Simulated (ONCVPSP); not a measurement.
## Pseudopotential generation for caesium (Cs): ONCV, LDA (Perdew-Zunger), fully relativistic.

The input file (ONCVPSP 4.0.1):

```
# ATOM AND REFERENCE CONFIGURATION
# atsym  z   nc   nv     iexc    psfile
  Cs 55.00   11    1        3      upf
#
#   n    l    f
    1    0    2.00
    2    0    2.00
    2    1    6.00
    3    0    2.00
    3    1    6.00
    3    2   10.00
    4    0    2.00
    4    1    6.00
    4    2   10.00
    5    0    2.00
    5    1    6.00
    6    0    1.00
#
# PSEUDOPOTENTIAL AND OPTIMIZATION
# lmax
    3
#
#   l,   rc,      ep,       ncon, nbas, qcut
    0    3.75    0.00    5    8    1.40
    1    3.45    0.03    5    9    2.80
    2    3.15    0.23    5    8    2.60
    3    4.00    0.35    3    6    3.20
#
# LOCAL POTENTIAL
# lloc, lpopt,  rc(5),   dvloc0
    4    4    2.20    6.00
#
# VANDERBILT-KLEINMAN-BYLANDER PROJECTORs
# l, nproj, debl
    0    3    1.90
    1    3    1.00
    2    2    1.90
    3    2    2.80
#
# MODEL CORE CHARGE
# icmod, fcfact, rcfact
    1    0.20    0.00
#
# LOG DERIVATIVE ANALYSIS
# epsh1, epsh2, depsh
   -2.00    5.00    0.02
#
# OUTPUT GRID
# rlmax, drl
    6.00    0.01
#
# TEST CONFIGURATIONS
# ncnf
    2
# nvcnf
#   n    l    f
    1
    6    0    0.50
#
    2
    6    0    0.00
    6    1    1.00
#
```

Command:

```bash
oncvpspr.x < Cs.dat > Cs.out
```

Resulting log (shortened: citation, most of the input echo, consistency checks and plot data are left out):

```
[... start of the log left out ...]
 for l=   0

    Fraction of norm inside rc  0.178174
    Optimizing pswf for qcut=   1.40 a_B^-1,  ecut=   0.98 Ha
    Residual kinetic energy error=  1.08D+00 Ha

    Energy error per electron        Cutoff
         Ha          eV             Ha
         0.01000     0.27211        7.79
         0.00100     0.02721       19.08
         0.00010     0.00272       22.65
         0.00001     0.00027       28.29

   Wellstate for l =  1  n =  6 kap= -2
     eigenvalue =   0.0300
     asymptotic potential =   0.5300
     half-point radius =  9.9625

   Wellstate for l =  1  n =  8 kap= -2
     eigenvalue =   1.0300
     asymptotic potential =   1.5300
     half-point radius =  7.5960

   Wellstate for l =  1  n =  9 kap= -2
     eigenvalue =   2.0300
     asymptotic potential =   2.5300
     half-point radius =  6.8414

Calculating optimized projector #   1

 for l=   1

    Fraction of norm inside rc  0.087537
    Optimizing pswf for qcut=   2.80 a_B^-1,  ecut=   3.91 Ha

optimize: ERROR ps0norm > uunorm, code will stop
```

The run stopped because the continuity conditions at rc already need more norm inside rc than the all-electron wave has, so norm conservation cannot be met.

The run took about 1.4 s on one core of a shared server CPU.
